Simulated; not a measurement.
Reactions of C2H8O3Si2, SMILES `C=C[SiH](O)[SiH](O)O`.

Isolated molecules relaxed with PBE0-D4/def2-TZVP; ΔE leaves out vibrations. CBS: MP2 limit from def2 TZ/QZ plus the TZ coupled-cluster correction, frozen cores. This one scheme is used for every species. Functionals use def2-TZVPP. def2 core potentials past Kr. For I outer-core shells are correlated without core-valence functions, which leaves a few kJ/mol of doubt a bond. One conformer a species, not always the lowest.

```tsv
reaction	PBE-D4 (eV)	PBE0-D4 (eV)	CCSD(T)/CBS(def2) (eV)
`C=C[SiH](O)[SiH](O)O` + HI → `C=C[SiH](O)I` + `O[SiH2]O`	-1.04	-1.12	-1.22
`C=C[SiH](O)[SiH](O)O` + H₂ → `C=C[SiH2]O` + `O[SiH2]O`	-0.16	-0.25	-0.36
`C=C[SiH](O)[SiH](O)O` + `C[SiH](O)O` → `C=C[Si@@H](O)O[Si@@H](C)O` + `O[SiH2]O`	-1.29	-1.41	-1.59
`C=C[SiH](O)[SiH](O)O` + NH₃ → `N[SiH](O)O` + `C=C[SiH2]O`	-0.67	-0.76	-0.90
`C=C[SiH](O)[SiH](O)O` → `C=C[SiH](O)O` + `O[SiH]`	1.79	1.88	1.69
`C=C[SiH](O)[SiH](O)O` + `CO[SiH](C)O` → `C=C[Si@@H](O)O[Si@@H](C)O` + `C[SiH](O)O`	-2.40	-2.54	-2.73
```

Largest T1 diagnostic: 0.016, for `O[SiH]`.

Wall times of runs on species here: PBE0-D4/def2-TZVP vibrational analysis (10 runs), 0.15 s to 4 min each. They ran on 2 to 4 threads of various AMD EPYC and Arm Neoverse processors (where recorded). Some shared hosts; development build.
